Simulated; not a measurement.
H3GeNS, SMILES `[NH2][Ge][SH]` (excited triplet) (charge 0, multiplicity 3). This triplet is an excited state, 2.33 eV above the relaxed singlet at the level frozen-core CCSD(T)/cc-pVTZ.

Cartesian coordinates (Å):
SMILES: [SH][Ge][NH2]
```xyz
6

N     -1.2727     0.0490    -0.2404
Ge     0.2052    -0.4159     0.7896
S      2.1785    -0.5626    -0.2404
H     -1.7256     0.9080     0.0467
H     -1.9674    -0.6827    -0.3267
H      2.5820     0.7042    -0.0289
```
Charge 0, spin multiplicity 3.

Task: Give the natural occupations of the active orbitals, the CASSCF energy and the corrected energy for frozen-core SC-NEVPT2@CASSCF(6e,6o)/cc-pVTZ // PBE0-D3(BJ)/def2-TZVP.

Result: 
```json
{
  "natural_occupations": "1.98, 1.98, 1.00, 1.00, 0.02, 0.02",
  "CASSCF energy": "-2529.1952 Ha",
  "corrected_energy": "-2529.6856 Ha"
}
```
